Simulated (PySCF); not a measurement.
Order these species by their calculated properties.

All species are isolated and taken at one optimised geometry (atoms past krypton carry core potentials, spin–orbit coupling is left out); the electronic structure was computed with PySCF and density fitting.

The conformers computed, where there is a choice (atom-mapped SMILES and torsion angles):
- `[CH3:1][N:2]([CH3:3])[GeH2:4][CH2:5][F:6]`: C1–N2–Ge4–C5 71°, N2–Ge4–C5–F6 -64°
- `[O:1]=[CH:2][NH:3][CH:4]([GeH3:5])[GeH3:6]`: O1–C2–N3–C4 3°, C2–N3–C4–Ge5 105°
- `[SiH3:1][SiH2:2][SH:3]`: H–S3–Si2–Si1 -56°
- `[CH3:1][CH2:2][S:3](=[O:4])[CH2:5][CH3:6]`: C1–C2–S3–O4 -62°, C2–S3–C5–C6 170°

Question: Rank by static isotropic polarisability, lowest first (CAM-B3LYP/def2-SVPD at PBE0-D3(BJ)/def2-SVP geometries).
A. `O=CN[CH]([GeH3])[GeH3]`
B. `C[N](C)[GeH2][CH2]F`
C. `[OH2]->[Hf](<-[OH2])([Cl])([Cl])([Cl])[Cl]`
D. `CC(=O)Cl`

Answer: D (43.3 au), B (77.8 au), A (98.9 au), C (112.8 au).

Question: Rank by lowest singlet excitation, lowest first (TDDFT CAM-B3LYP/def2-SVPD at PBE0-D3(BJ)/def2-SVP geometries).
A. `CC(=O)Cl`
B. `[SiH3][SiH2]S`
C. `n1cc(C#N)ccc1`
D. `[C]1[C]2[Si][C]12` [singlet]

Answer: D (1.66 eV), C (4.80 eV), A (5.21 eV), B (5.74 eV).

Question: By how much do the two ends of that ranking differ?

Answer: By 4.08 eV, between `[SiH3][SiH2]S` and `[C]1[C]2[Si][C]12` [singlet state].

Question: Rank by electronic spatial extent ⟨r²⟩ about the centre of nuclear charge, highest first (CAM-B3LYP/def2-SVPD at PBE0-D3(BJ)/def2-SVP geometries).
A. `N#Cc1cccnc1`
B. `[SiH3][SiH2]S`
C. `O=CN[CH]([GeH3])[GeH3]`
D. `CC(=O)Cl`

Answer: C (1480 bohr²), A (890 bohr²), B (648 bohr²), D (362 bohr²).

Question: By how much do the two ends of that ranking differ?

Answer: By 1118 bohr², between `O=CN[CH]([GeH3])[GeH3]` and `CC(=O)Cl`.

Question: Rank by lowest triplet excitation (Tamm–Dancoff), highest first (TDA CAM-B3LYP/def2-SVPD at PBE0-D3(BJ)/def2-SVP geometries).
A. `[C]1[C]2[Si][C]21` [singlet]
B. `[SiH3][SiH2]S`
C. `C[N](C)[GeH2][CH2]F`
D. `O=CN[CH]([GeH3])[GeH3]`
E. `N#Cc1cccnc1`

Answer: C (5.44 eV), B (5.29 eV), D (5.08 eV), E (3.85 eV), A (1.06 eV).

Question: Rank by smallest rotational constant, highest first (PBE0-D3(BJ)/def2-SVP).
A. `[SiH3][SiH2]S`
B. `CC(=O)Cl`
C. `[C]1[C]2[Si][C]12` [singlet]
D. `CC#[N]->[Cu][Cl]`
E. `N#Cc1cccnc1`
F. `CCS(=O)CC`
G. `O=CN[CH]([GeH3])[GeH3]`
H. `[N](C)([GeH3])C`

Answer: C (5.336 GHz), B (3.409 GHz), H (2.296 GHz), A (1.922 GHz), F (1.482 GHz), E (1.239 GHz), D (0.848 GHz), G (0.714 GHz).

Question: Rank by HOMO energy, highest first (CAM-B3LYP/def2-SVPD at PBE0-D3(BJ)/def2-SVP geometries).
A. `[OH2]->[Hf](<-[OH2])([Cl])([Cl])([Cl])[Cl]`
B. `[SiH3][SiH2]S`
C. `CC(=O)Cl`
D. `[C]1[C]2[Si][C]12` [singlet]

Answer: D (-8.16 eV), B (-8.60 eV), A (-9.65 eV), C (-10.14 eV).

Question: Give the two extremes of that set in hartree.

Answer: `CC(=O)Cl`: -0.373 Eh; `[C]1[C]2[Si][C]12` [singlet state]: -0.300 Eh.

Wall times with 4 to 16 atoms in the input: PBE0-D3(BJ)/def2-SVP geometry optimisation (8 runs), 5.1 s to 6.7 min each; TDDFT CAM-B3LYP/def2-SVPD (7 runs), 4.6 s to 15 min each. They ran on one thread of various Arm Neoverse and Intel Xeon processors (where recorded). This isn't a like-for-like benchmark. Some hosts were shared, so the times are rough.
